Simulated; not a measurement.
Species: Nb. Configuration: [Kr] 4d4 5s0.5 5p0.5 (fractional occupations, a model configuration).

All-electron calculation, non-relativistic Kohn-Sham, BP86, spin-polarised, spherical densities, point nucleus; open shells are filled with parallel spins first (spin-orbit coupling, left out, can overturn this in heavy ions); relativity is left out, which matters for an element this heavy. Program: a radial shooting solver on a logarithmic mesh with Libxc functionals.

Energy parts (eV):
total: -102203.481
kinetic: 102153.051
electron-nucleus: -243388.365
Hartree: 42230.084
exchange-correlation: -3198.251

Orbitals (lengths in bohr, moments of r in powers of bohr; r(max) is where P^2 peaks):
| orbital | occ. | eigenvalue (eV) | <r^2> | <1/r> | r(max) |
|---|---|---|---|---|---|
| 1s down | 1 | -18363.54 | 0.001852 | 40.49 | 0.02460 |
| 1s up | 1 | -18363.54 | 0.001852 | 40.49 | 0.02460 |
| 2s up | 1 | -2527.214 | 0.03120 | 9.107 | 0.1376 |
| 2s down | 1 | -2526.876 | 0.03120 | 9.107 | 0.1376 |
| 2p up | 3 | -2322.018 | 0.02381 | 9.099 | 0.1084 |
| 2p down | 3 | -2321.771 | 0.02380 | 9.099 | 0.1084 |
| 3s up | 1 | -420.1749 | 0.2370 | 3.137 | 0.4063 |
| 3s down | 1 | -419.9978 | 0.2370 | 3.137 | 0.4064 |
| 3p up | 3 | -342.2262 | 0.2366 | 3.043 | 0.3940 |
| 3p down | 3 | -342.0224 | 0.2365 | 3.042 | 0.3941 |
| 3d up | 5 | -199.7958 | 0.2251 | 2.856 | 0.3343 |
| 3d down | 5 | -199.4839 | 0.2248 | 2.856 | 0.3345 |
| 4s up | 1 | -56.4778 | 1.608 | 1.135 | 1.058 |
| 4s down | 1 | -54.5189 | 1.587 | 1.144 | 1.053 |
| 4p up | 3 | -35.1092 | 2.000 | 1.014 | 1.136 |
| 4p down | 3 | -32.9377 | 1.966 | 1.025 | 1.129 |
| 5s up | 0.5 | -4.7196 | 15.55 | 0.3461 | 3.091 |
| 4d up | 4 | -4.5570 | 5.618 | 0.6458 | 1.490 |
| 5p up | 0.5 | -1.7711 | 29.34 | 0.2526 | 4.048 |

The highest occupied level is 5p up at -1.771 eV. The electron density at the nucleus is 4.803e+04 e/bohr^3. Virial ratio -V/T = 2.00049. The spin density at the nucleus is 1.293 e/bohr^3 (1s 0.002, 2s -0.296, 3s 0.146, 4s -1.264, 5s 2.705). The density falls to 0.001 e/bohr^3 at r = 4.82 bohr. Summed over all electrons, <r^2> = 64.36 bohr^2, which gives a Langevin (diamagnetic) susceptibility term of -51 x 10^-6 cm^3/mol.

Run time: the calculation behind this needed 0.24 s (wall time) on one thread (processor not recorded).
